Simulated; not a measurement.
All-electron atom: Sn I in [Kr] 4d10 5s2 5p1.5 6p0.5 (fractional occupations, a model configuration). All-electron calculation, Dirac Kohn-Sham, HCTH/407, spin-unpolarised, spherical densities, finite nucleus; open shells fill j = l - 1/2 first; Fermi nuclear charge, rms radius 4.6519 fm. Program: a radial shooting solver on a logarithmic mesh with Libxc functionals.

Unscreened Slater integrals over Kohn-Sham orbitals (cm^-1). Large and small components are both included.

| integral | value |
|---|---|
| F0(6p1/2,6p1/2) | 18516 |
| F0(6p1/2,5p1/2) | 24687 |
| G0(6p1/2,5p1/2) | 1353.9 |
| F0(6p1/2,5s1/2) | 25247 |
| G1(6p1/2,5s1/2) | 2312.0 |
| F0(6p1/2,4d5/2) | 26178 |
| G3(6p1/2,4d5/2) | 542.33 |
| F0(5p1/2,5p1/2) | 65221 |
| F0(5p1/2,5s1/2) | 72873 |
| G1(5p1/2,5s1/2) | 46489 |
| F0(5p1/2,4d5/2) | 83858 |
| G3(5p1/2,4d5/2) | 6411.8 |
| F0(5s1/2,5s1/2) | 84226 |
| F0(5s1/2,4d5/2) | 103980 |
| G2(5s1/2,4d5/2) | 14024 |
| F0(4d5/2,4d5/2) | 181460 |
| F2(4d5/2,4d5/2) | 90792 |
| F4(4d5/2,4d5/2) | 59679 |

Timing: the run behind this needed 0.25 s on one thread (processor not recorded).
